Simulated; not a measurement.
Computed with an electronic-structure code on PBE0-D4/def2-TZVP structures; ΔE is electronic, products minus reactants. CCSD(T)/CBS adds triple-zeta CCSD(T) − MP2 to the extrapolated MP2 energy (def2 sets, frozen cores). This one scheme is used for every species, atoms too. No spin–orbit coupling; open shells (•) take unrestricted orbitals. Spin–orbit coupling would lower the free atoms: a little for C, F, O, S; clearly for Ge. For Ge outer-core shells are correlated without core-valence functions, so the limit isn't a true one: a few kJ/mol of doubt a bond, and 10 to 20 or more in all where bonds break to atoms. Scalar relativity is left out up to krypton. One conformer a species, not always the lowest.

`F[C]1(S)[O][GeH2]1` → C• + F• + Ge• + 3 H• + O• + S•  (atomization)

`F[C]1(S)[O][GeH2]1`:

```xyz
8

F     0.757   -1.098   -1.275
C     0.287   -0.573   -0.111
S    -0.595   -1.804    0.849
O     1.216    0.106    0.603
Ge   -0.059    1.325   -0.037
H    -1.409   -2.173   -0.153
H    -0.820    1.934    1.138
H     0.623    2.282   -1.013
```

| species | MP2/CBS(def2) energy (Eh) |
| --- | --- |
| `F[C]1(S)[O][GeH2]1` | -2688.58544 |
| C• | -37.76950 |
| F• | -99.65324 |
| Ge• | -2076.00527 |
| H• | -0.50000 |
| O• | -74.98686 |
| S• | -397.65134 |

(1) Work out ΔE.

Largest T1 diagnostic among the species: 0.015.

Results:

(1) ΔE = 3 × (-0.50000) + (-37.76950) + (-99.65324) + (-2076.00527) + (-74.98686) + (-397.65134) − (-2688.58544) = 1.01923 Eh = +2676.0 kJ/mol. CCSD(T)/CBS gives +2591.8 kJ/mol.

In def2-TZVPP, CCSD(T) changes the Hartree–Fock value by +903.5 kJ/mol (the triples alone add +73.4 kJ/mol) and MP2 changes it by +987.6 kJ/mol; breaking electron pairs costs correlation energy, which Hartree–Fock lacks. The D4 term adds +31.2 kJ/mol with B3LYP and +16.0 kJ/mol with PBE0; it sums over pairs of atoms, weighted by their polarisabilities, and B3LYP, whose exchange is more repulsive, gets the larger term. From PBE to PBE0 (25 % exact exchange), in def2-TZVPP and without D4, ΔE moves by −106.7 kJ/mol: exact exchange takes away binding that semilocal exchange gives to molecules.

B3LYP here is the variant with VWN-RPA as its local correlation; programs differ in this.

For atomizations the MP2-based limit and the directly extrapolated one differ by several kJ/mol either way, and by 10 to 25 for some Ge, Se and Sn compounds, so smaller differences from it don't rank the levels.

Wall-clock times of runs on species here (8 atoms): PBE0-D4/def2-TZVPP single point, 3 s; PBE0-D4/def2-TZVP relaxation, 32 s; CCSD(T)/def2-TZVPP single point, 2.4 min. They ran on 4 threads of Arm Neoverse V1. The hosts were shared, and the program was a development build.
